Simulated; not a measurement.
# One elementary step

Start structure (CH$_{8}$F$_{2}$Si, closed shell), relaxed at PBE0-D4/def2-TZVP:

```
12
angstrom
Si -0.9783 -1.0271 -0.2338
C -0.6766 0.1264 1.1941
H 0.3160 -1.3570 -0.9326
H -1.5156 -2.3428 0.1959
H -1.8620 -0.4398 -1.2703
H 1.6527 1.7492 -0.7839
F 1.1079 2.4788 -0.5808
H 1.5533 -0.4429 -1.0082
F 2.2681 0.1646 -1.0538
H -0.2775 1.0820 0.8470
H 0.0273 -0.3091 1.9066
H -1.6151 0.3176 1.7198
```

The step: CH₆Si ([CH3][SiH3]) + HF + HF → SiH₃F ([F][SiH3]) + CH₄ + HF; bonds formed: Si1–F7, C2–H8, H6–F9; bonds broken: Si1–C2, H6–F7, H8–F9. Basis: def2-TZVPP and def2-QZVPP; cores frozen in the correlated methods. Extrapolation: Hartree–Fock as exp(−7.88 √X), correlation as X^−2.97. Energies below are by CCSD(T) at an estimated basis limit (MP2 extrapolated from triple and quadruple zeta, plus CCSD(T) − MP2 in triple zeta).

Q: What are the electronic barrier and the energy of the step, from the start structure to the end structure? (To be estimated.)

A: Computed: Barrier 1.950 eV; step energy -1.270 eV (downhill); reverse barrier, their difference, 3.220 eV. Barrier and step energy count from the start structure, the reverse barrier from the end structure.

The saddle point: One imaginary mode of 1138i cm⁻¹.
| pair | start (Å) | saddle (Å) | end (Å) |
| --- | --- | --- | --- |
| Si1–F7 | 4.09 | 2.07 | 1.62 |
| C2–H8 | 3.19 | 1.29 | 1.09 |
| H6–F9 | 1.72 | 1.17 | 0.93 |
| Si1–C2 | 1.86 | 2.08 | 3.80 |
| H6–F7 | 0.93 | 1.11 | 1.78 |
| H8–F9 | 0.94 | 1.29 | 2.63 |

Zero-point energy (harmonic, PBE0-D4): ZPE is 2.314 eV at the start and 2.257 eV at the saddle, so the barrier goes from 1.950 to 1.892 eV.

The T1 diagnostic stays at or below 0.012.

Labels in which every atom is bracketed show which atoms are joined, not bond orders.

For scale, one of the runs: CCSD(T)/def2-TZVPP, 247 basis functions (an equivalent command: `dft run in.yaml --threads 4`). The run took 2.5 min on 4 CPU threads (shared host), with 5.2 GiB of host memory at its peak.
